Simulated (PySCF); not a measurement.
Predicted microwave data (PBE0/pcSseg-1 in PySCF (dipole) on a GFN2-xTB geometry, gas phase) for one isomer of C9H12:

- Rotational constants: A = 2030, B = 1265, C = 893.0 MHz
- Dipole components: |μa| = 0.32 D, |μb| = 0.16 D, |μc| = 0.27 D
- Inertial defect: -82.42 u·Å²
- κ: -0.34

Question: Which structure is it? (One computed conformer of each.)
A. `[CH2:1]1[CH2:2][CH:3]1[C@:4]12[CH2:5][C@@H:6]3[C@H:7]([CH2:8]1)[C@H:9]23` with C2–C3–C4–C5 -150°
B. `[CH2:1]=[CH:2][CH2:3][C:4]1=[CH:5][CH2:6][CH:7]=[CH:8][CH2:9]1` with C1–C2–C3–C4 121°, C2–C3–C4–C5 108°
C. `[CH:1]#[C:2][CH:3]([CH2:4][CH:5]=[CH2:6])[CH2:7][CH:8]=[CH2:9]` with C2–C3–C4–C5 -64°, C3–C4–C5–C6 -124°, C2–C3–C7–C8 -174°, C3–C7–C8–C9 -123°
D. `C1[C@H]2C(C)=C[C@@H](C=1C)C2`

Answer: C. It is C#CC(CC=C)CC=C, an asymmetric top, point group C1. The candidates at the same level (rigid rotor, commonest isotopes):

| SMILES | A (MHz) | B (MHz) | C (MHz) | μa (D) | μb (D) | μc (D) | Δ (u·Å²) | point group | rotor |
| --- | --- | --- | --- | --- | --- | --- | --- | --- | --- |
| C#CC(CC=C)CC=C | 2030 | 1265 | 893.0 | 0.32 | 0.16 | 0.27 | -82.42 | C1 | asymmetric top |
| CC1=C[C@@H]2C[C@H]1C=C2C | 3128 | 1349 | 1322 | 0.00 | 0.17 | 0.00 | -153.96 | C2 | near-prolate asymmetric top |
| C1CC1[C@]12C[C@@H]3[C@H](C1)[C@@H]32 | 3598 | 1367 | 1271 | 0.16 | 0.00 | 0.13 | -112.34 | Cs | near-prolate asymmetric top |
| C=CCC1=CCC=CC1 | 3701 | 977.7 | 837.7 | 0.08 | 0.11 | 0.02 | -50.22 | C1 | near-prolate asymmetric top |

`CC1=C[C@@H]2C[C@H]1C=C2C` has A 54 % too high; `C1CC1[C@]12C[C@@H]3[C@H](C1)[C@@H]32` has A 77 % too high; `C=CCC1=CCC=CC1` has A 82 % too high. No structure here is proved a minimum.

Time and hardware: 4 timed runs behind this (PBE0/pcSseg-1 NMR shielding; inputs of 21 atoms) took 37 s to 1.8 min of wall time each, on one thread of various Arm Neoverse and Intel Xeon processors (where recorded). Some hosts were shared with other jobs.
